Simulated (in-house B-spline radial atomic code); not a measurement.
RPA and G0W0 on B3LYP (VWN-RPA): the actinium ion Ac⁶⁺

Configuration [Xe] 4f14 5d10 6s2 6p3, highest spin, mean-field start B3LYP (VWN-RPA). Computed with a B-spline radial code for spherical atoms: all electrons, scalar-relativistic (spin-free one-electron X2C), finite nucleus, each spin shell either full or empty, empty states to l = 9 with an (l + 1/2)⁻⁴ tail; G0W0 by contour deformation at full frequency.

Without the two-electron picture change, the correlation of inner shells comes somewhat too large for so heavy an element.

Spin-orbit coupling, left out, splits p levels strongly here.

Command:
```bash
python run_gw.py task.json out
```
Settings (radii: box in bohr, nucleus in fm):
```
Z                        89
electrons                83
configuration            [Xe] 4f14 5d10 6s2 6p3
hamiltonian              x2c
method                   b3lyp
lmax                     9
rms_radius               5.66974
spin_polarised           True
box_radius               9.29
intervals                66
```

Run time, properties included: 16 s on 1 thread of Arm Neoverse N1 (shared host).

Energies (hartree):

```tsv
term	value
mean-field total	-25704.49844
Hartree-Fock functional on these orbitals	-25697.34130
direct second order	-8.4481
second-order exchange	2.0919
SOSEX correction	1.9877
```

What is the RPA correlation energy, and what remains with SOSEX?

RPA gives -7.5352 hartree (-2.47 eV per electron); RPA + SOSEX gives -5.5475, and the second-order doubles -6.3563 hartree (no singles). SOSEX takes back 26 % of the RPA value.

Quasi-particle levels (eV):

```json
{"level": "6p up", "occupied": "yes", "mean field": "-79.07", "Σx - vxc": "-4.61", "Σc": "?", "QP weight": "?", "G0W0": "?"}
{"level": "6s down", "occupied": "yes", "mean field": "-99.11", "Σx - vxc": "-2.19", "Σc": "-2.99", "QP weight": "0.964", "G0W0": "-104.29"}
{"level": "5d down", "occupied": "yes", "mean field": "-144.96", "Σx - vxc": "-9.28", "Σc": "0.48", "QP weight": "0.871", "G0W0": "-153.76"}
{"level": "6p down", "occupied": "no", "mean field": "-73.85", "Σx - vxc": "6.96", "Σc": "-2.76", "QP weight": "0.956", "G0W0": "-69.65"}
```

G0W0 = mean field + (Σx - vxc) + Σc, with Σc (partial-wave tail included) taken at the quasi-particle energy. Only the outer levels were computed. Levels of low weight are left out.

Where does G0W0 put 6p up?

At -84.54 eV, with Σc = -0.87 eV and a quasi-particle weight of 0.957. The tabulated removal energy is 79 ± 2 eV (NIST, tabulated theory); the calculation leaves out spin-orbit coupling, Breit and QED terms, and what these don't explain is the method's own error.
